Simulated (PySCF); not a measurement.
C8H11P.
Numbering: `[CH3:1][P:2]([CH3:3])[c:4]1[cH:5][cH:6][cH:7][cH:8][cH:9]1` (hydrogens: H10, H11, H12 on C1; H13, H14, H15 on C3; H16 on C5; H17 on C6; H18 on C7; H19 on C8; H20 on C9)

Torsions of this conformer, `[CH3:1][P:2]([CH3:3])[c:4]1[cH:5][cH:6][cH:7][cH:8][cH:9]1`: C1–P2–C4–C5 -76°.

The closed-shell ground state was solved at several levels (PySCF, density fitting, gas phase, non-relativistic). The structure is a single PBE0-D3(BJ)/def2-SVP conformer in the gas phase; no vibrational or solvent corrections.

| level | basis functions | total energy (Eh) | HOMO (eV) | LUMO (eV) | gap (eV) | dipole (D) |
| --- | --- | --- | --- | --- | --- | --- |
| CAM-B3LYP/def2-SVPD | 272 | -652.3305 | -7.50 | 0.56 | 8.06 | 1.23 |
| PBE/pcSseg-1 | 215 | -652.2041 | -5.26 | -1.33 | 3.93 | 1.21 |

What might PBE0/pcSseg-1 (215 basis functions) give for the same quantities?

Total energy -652.2676 Eh, HOMO -6.30 eV, LUMO -0.46 eV, gap 5.84 eV, dipole 1.27 D.

Over all these levels, which gives the widest orbital gap and which the narrowest?

CAM-B3LYP/def2-SVPD (range-separated hybrid) has the widest, 8.06 eV, and PBE/pcSseg-1 (GGA) the narrowest, 3.93 eV. Functional and basis both differ between the two, so the spread mixes both effects.

How far do the dipole and the HOMO energy spread over the levels?

The dipole runs from 1.21 to 1.27 D (mean 1.24 D) and the HOMO from -7.50 to -5.26 eV.

Wall time of the runs with 20 atoms in the input: PBE0/pcSseg-1 NMR shielding, 30 s; PBE/pcSseg-1 NMR shielding, 45 s; TDDFT CAM-B3LYP/def2-SVPD, 2.8 min. They ran on one thread of AMD EPYC 7R13. The times give a sense of scale, and aren't a controlled comparison. The hosts were shared, so the times are rough.
